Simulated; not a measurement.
An input meant for Si(OH)Cl3 (SiCl₃OH) (charge 0, triplet).

```yaml
crystal:
  periodic: [false, false, false]
  atoms:
    - {symbol: Si, position_ang: [-0.122450, -0.221669, -0.519827]}
    - {symbol: O, position_ang: [-0.134459, -0.210933, 2.572521]}
    - {symbol: H, position_ang: [0.656345, 1.194498, 3.426697]}
    - {symbol: Cl, position_ang: [3.490239, -0.216194, -1.917085]}
    - {symbol: Cl, position_ang: [-1.948528, 2.881337, -1.948497]}
    - {symbol: Cl, position_ang: [-1.941167, -3.427038, -1.613809]}
basis:
  gaussian: {orbitals: "6-31++G**"}
magnetization: {spin_polarized: true, initial_magnetization: 2}
hamiltonian: {xc: {name: B3LYP5}}
scf: {omitted_lower_state_checks: [starts]}
output: {forces: true}
```

```sh
$ dft run in.yaml --threads 2 --pin off --events-out ev --progress --plain --max-ram 4352MiB
```

Shortened log:

```
Functional definition: B3LYP5
  name "B3LYP5"
  cite "Stephens, Devlin, Chabalowski & Frisch, J. Phys. Chem. 98, 11623 (1994) doi:10.1021/j100096a001"
  cite "Becke, Phys. Rev. A 38, 3098 (1988) doi:10.1103/PhysRevA.38.3098"
  cite "Lee, Yang & Parr, Phys. Rev. B 37, 785 (1988) doi:10.1103/PhysRevB.37.785"
  cite "Vosko, Wilk & Nusair, Can. J. Phys. 58, 1200 (1980) doi:10.1139/p80-159"
  parameter a0 = 0.2
  parameter ax = 0.72
  parameter ac = 0.81
  exchange = (1 - a0 - ax)*slater_x + ax*b88_x + a0*exact_x
  correlation = (1 - ac)*vwn5_c + ac*lyp_c
these checks for a lower state are left out or cut short: starts
988 factors; integrals over basis functions are off by at most 6.0e-4 eV
mean field evaluation 1: about -47468.2374 eV, gradient 5.6e1 eV
mean field evaluation 2: about -47149.1728 eV, gradient 1.3e2 eV
mean field evaluation 4: about -47419.9380 eV, gradient 9.1e1 eV
mean field evaluation 8: about -47487.7579 eV, gradient 5.9e0 eV
mean field evaluation 16: about -47488.8388 eV, gradient 2.3e-1 eV
mean field evaluation 32: about -47488.8576 eV, gradient 9.5e-2 eV
mean field -47488.96730358 eV, -1745.1873592282 hartree, gradient 2.7e-6 eV, S^2 3.339892; 0 other end points of the search recorded, 0 dependent functions left out
the calculation of the forces begins
reference -47488.96770045 eV, -1745.1873738132 hartree; 38, 36 occupied and 79, 81 virtual orbitals, 988 factors
Total energy: -47488.96770045 eV, -1745.1873738132 hartree
Atom 0 at    -0.122450    -0.221669    -0.519827 Å, force    -0.010474    -0.018961    -0.079078 eV/Å
Atom 1 at    -0.134459    -0.210933     2.572521 Å, force     1.147713     2.033794     0.669033 eV/Å
Atom 2 at     0.656345     1.194498     3.426697 Å, force    -1.154059    -2.051558    -1.300711 eV/Å
Atom 3 at     3.490239    -0.216194    -1.917085 Å, force    -0.543778     0.004646     0.250990 eV/Å
Atom 4 at    -1.948528     2.881337    -1.948497 Å, force     0.279250    -0.464148     0.255791 eV/Å
Atom 5 at    -1.941167    -3.427038    -1.613809 Å, force     0.281349     0.496227     0.203976 eV/Å
Dipole moment:     0.169976     0.312485     1.226519 e Å
Checks for a lower state left out: starts
```

In this input the coordinates are in bohr but typed as ångström. Self-consistency was reached. The result belongs to that input, not to the species as meant.

The 6-31G sets use Cartesian d functions. The charge 0 triplet is spin-contaminated (final ⟨S²⟩ up to 3.34, 2.00 for a pure state).

The calculation behind this (6 atoms in its input) took 32 s of wall time on 2 threads of Arm Neoverse V2. The host was shared, so the time is rough. The program was a development build.
